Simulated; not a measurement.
Reactions of C₂H₈O₂Sn, SMILES `C[O][SnH]([CH3])[OH]`.

Computed with an electronic-structure code on PBE0-D4/def2-TZVP structures; ΔE is electronic, products minus reactants. CCSD(T)/CBS is the MP2 limit (def2-TZVPP, def2-QZVPP) plus CCSD(T) − MP2 in def2-TZVPP, frozen cores. This one scheme is used for every species. DFT in def2-TZVPP. B3LYP here is the variant with VWN-RPA as its local correlation; programs differ in this. No spin–orbit coupling; open shells (•) take unrestricted orbitals. Elements past krypton have def2 core potentials. For Br, Se, Sn outer-core shells are correlated without core-valence functions, which leaves a few kJ/mol of doubt a bond. Scalar relativity is left out up to krypton. Each species was taken in one conformer, which may not be the lowest.

```csv
reaction,CCSD(T)/CBS(def2) (kJ/mol)
`C[O][SnH]([CH3])[OH]` → `[CH2]` (triplet) + `[CH3][SnH]([OH])[OH]`,?
`C[O][SnH]([CH3])[OH]` + `F[CH2][SnH2][F]` → `C[CH](F)[SnH2][F]` + `[CH3][SnH]([OH])[OH]`,?
`C[O][SnH]([CH3])[OH]` + HBr → `C[O][SnH]([OH])[Br]` + CH₄,-128
`C[O][SnH]([CH3])[OH]` → `[CH3]`• + `C[O][SnH][OH]`•,313
`C[O][SnH]([CH3])[OH]` → `[CH2]` (triplet) + `C[O][SnH2][OH]`,479
`C[O][SnH]([CH3])[OH]` + `C[SeH]` → `C[Se]C` + `C[O][SnH2][OH]`,42
```

Q: Fill in the missing values. (Best estimate.)

A: Computed: `C[O][SnH]([CH3])[OH]` → `[CH2]` (triplet) + `[CH3][SnH]([OH])[OH]`: +371.8 kJ/mol; `C[O][SnH]([CH3])[OH]` + `F[CH2][SnH2][F]` → `C[CH](F)[SnH2][F]` + `[CH3][SnH]([OH])[OH]`: -79.1 kJ/mol.

Largest T1 diagnostic: 0.019, for `C[O][SnH][OH]`•.

Wall-clock times of runs on species here (2 to 13 atoms): PBE0-D4/def2-TZVPP single point (13 runs), 0.25 to 47 s each on 2 to 4 threads, plus one NVIDIA H100 GPU for one of the runs; PBE0-D4/def2-TZVP relaxation (13 runs), 0.85 s to 2.2 min each on 2 to 4 threads, plus one NVIDIA H100 GPU for 4 of the runs. They ran on various AMD EPYC and Arm Neoverse processors (where recorded). Some hosts and some GPUs were shared with other jobs. The program was a development build.
